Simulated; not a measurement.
Ni I, configuration [Ar] 3d8 4s2. Calculated with a radial shooting solver on a logarithmic mesh with Libxc functionals: scalar-relativistic Kohn-Sham, r2SCAN, spin-unpolarised, spherical densities, finite nucleus; meta-GGA in the generalised Kohn-Sham scheme; Fermi nuclear charge, rms radius 3.7757 fm.

Normalised radial functions P(r) = r R(r), r in bohr:

r,1s,2s,2p
0.003093,0.8732,0.2703,0.0069
0.00406,1.1092,0.3430,0.0114
0.005329,1.3972,0.4314,0.0189
0.006994,1.7405,0.5360,0.0313
0.00918,2.1369,0.6552,0.0516
0.01205,2.5742,0.7834,0.0844
0.01582,3.0247,0.9083,0.1366
0.02076,3.4401,1.0086,0.2180
0.02725,3.7494,1.0504,0.3412
0.03577,3.8651,0.9881,0.5203
0.04695,3.7053,0.7698,0.7673
0.06163,3.2311,0.3544,1.0832
0.08089,2.4904,-0.2600,1.4472
0.1062,1.6351,-0.9971,1.8016
0.1405,0.8547,-1.7009,2.0542
0.1844,0.3459,-2.0962,2.0756
0.242,0.0984,-2.0366,1.8120
0.3177,0.0177,-1.5527,1.3147
0.417,0.0017,-0.8979,0.7551
0.5473,0.0001,-0.3770,0.3268
0.7184,0.0000,-0.1065,0.0988
0.943,0.0000,-0.0183,0.0189
1.238,0.0000,-0.0017,0.0020
1.625,0.0000,-0.0001,0.0001
2.133,0.0000,0.0000,0.0000
2.799,0.0000,0.0000,0.0000
3.674,0.0000,0.0000,0.0000
4.823,0.0000,0.0000,0.0000
6.33,0.0000,0.0000,0.0000
8.309,0.0000,0.0000,0.0000

1s: eigenvalue -8238.8 eV, 0 radial nodes, <r> = 0.0541 bohr, 90 % of the charge inside 0.0966 bohr. 2s: eigenvalue -991.99 eV, 1 radial node at r = 0.0728 bohr, <r> = 0.244 bohr, 90 % of the charge inside 0.379 bohr. 2p: eigenvalue -851.76 eV, 0 radial nodes, <r> = 0.215 bohr, 90 % of the charge inside 0.352 bohr.

The run behind this took 0.09 s on one thread (processor not recorded).
